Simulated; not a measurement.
B3C2. The state is a doublet with charge 0. Geometry PBE0-D4/def2-SVP.

Cartesian coordinates in Å:
```
B -2.3802 -0.5653 -1.3357
B -0.0009 0.0020 0.0008
B 2.3823 0.5608 1.3338
C 1.2058 0.2864 0.6767
C -1.2070 -0.2839 -0.6756
```

LC-ωPBE has ω = 0.4 bohr⁻¹. HSE06 is defined as in plane-wave codes, on full-range PBE exchange. At PBE-D4/def2-TZVP, r2SCAN-D4/def2-TZVP, PBE0-D4/def2-TZVP, HSE06-D4/def2-TZVP and others the charge 0 doublet is spin-contaminated (final ⟨S²⟩ up to 1.93, 0.75 for a pure state). Another isomer (doublet) lies 1.22 eV lower at PBE0-D4/def2-TZVP; other spin states weren't run for this one.

Estimate the α-spin orbital energies around the gap (eV) with PBE-D4/def2-TZVP, r2SCAN-D4/def2-TZVP, PBE0-D4/def2-TZVP, HSE06-D4/def2-TZVP, LC-ωPBE/def2-TZVP.


| orbital | PBE-D4/def2-TZVP | r2SCAN-D4/def2-TZVP | PBE0-D4/def2-TZVP | HSE06-D4/def2-TZVP | LC-ωPBE/def2-TZVP |
| --- | --- | --- | --- | --- | --- |
| HOMO−9 | -177.74 | -181.04 | -185.30 | -184.87 | -183.79 |
| HOMO−8 | -17.12 | -18.09 | -19.53 | -19.11 | -22.85 |
| HOMO−7 | -16.52 | -17.47 | -18.85 | -18.43 | -22.18 |
| HOMO−6 | -12.66 | -13.20 | -14.48 | -14.07 | -17.44 |
| HOMO−5 | -11.40 | -11.84 | -13.06 | -12.65 | -15.94 |
| HOMO−4 | -7.95 | -8.22 | -9.13 | -8.72 | -12.10 |
| HOMO−3 | -7.57 | -8.10 | -9.10 | -8.69 | -11.95 |
| HOMO−2 | -7.53 | -7.71 | -8.68 | -8.27 | -11.50 |
| HOMO−1 | -6.75 | -7.03 | -7.81 | -7.42 | -10.52 |
| HOMO | -6.26 | -6.39 | -7.25 | -6.86 | -9.84 |
| LUMO | -4.61 | -3.89 | -3.54 | -3.92 | -1.18 |
| LUMO+1 | -3.11 | -2.87 | -2.23 | -2.60 | -0.04 |
| LUMO+2 | -2.85 | -2.59 | -2.01 | -2.38 | 0.10 |
| LUMO+3 | -0.72 | -0.36 | 0.26 | -0.12 | 2.44 |
| LUMO+4 | -0.36 | 0.13 | 0.62 | 0.24 | 2.77 |
| LUMO+5 | 0.56 | 1.29 | 1.18 | 0.84 | 2.84 |
| β HOMO | -6.12 | -6.29 | -7.06 | -6.68 | -9.57 |
| β LUMO | -5.88 | -5.58 | -4.99 | -5.36 | -2.81 |

Run times: 5 timed runs behind this (inputs of 5 atoms) needed 6.5 to 23 s of wall time each (median 7 s), on 4 threads of Arm Neoverse V2. Among them: LC-wPBE/def2-TZVP single point, 6.5 s; PBE0-D4/def2-TZVP single point, 7 s; r2SCAN-D4/def2-TZVP single point, 11 s; PBE-D4/def2-TZVP single point, 23 s. Launch command: `dft run in.yaml --threads 4 --pin off --events-out ev --progress --plain --max-ram 3916MiB`. The times give a sense of scale, and aren't a controlled comparison. The hosts were shared, and the program was a development build.
